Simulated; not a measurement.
Bk3+, configuration [Rn] 5f8 (the NIST ground configuration). All-electron calculation, Dirac Kohn-Sham, PBEsol, spin-unpolarised, spherical densities, finite nucleus; open shells are shared between the two j in proportion to 2j + 1; Fermi nuclear charge, rms radius 5.82 fm (estimated from 0.836 A^(1/3) + 0.57 fm). Program: a radial shooting solver on a logarithmic mesh with Libxc functionals.

Spin-orbit splittings of the eigenvalues, e(l+1/2) - e(l-1/2), with zeta = 2 splitting/(2l+1) and mean radii in bohr:

shell,occ.,splitting (eV),zeta (eV),<r> j=l-1/2,<r> j=l+1/2
2p,6,4993,3329,0.04177,0.05271
3p,6,1166,777.6,0.1271,0.1467
3d,10,229.3,91.72,0.1261,0.1317
4p,6,312.3,208.2,0.2910,0.3289
4d,10,56.34,22.54,0.3234,0.3345
4f,14,15.33,4.380,0.3190,0.3243
5p,6,78.80,52.54,0.6215,0.7017
5d,10,11.76,4.704,0.7727,0.8004
5f,8,1.580,0.4514,1.147,1.179
6p,6,13.04,8.696,1.457,1.689
6d,0,1.046,0.4183,2.316,2.410

Cost: the run behind this took 0.28 s (wall time) on one thread (processor not recorded).
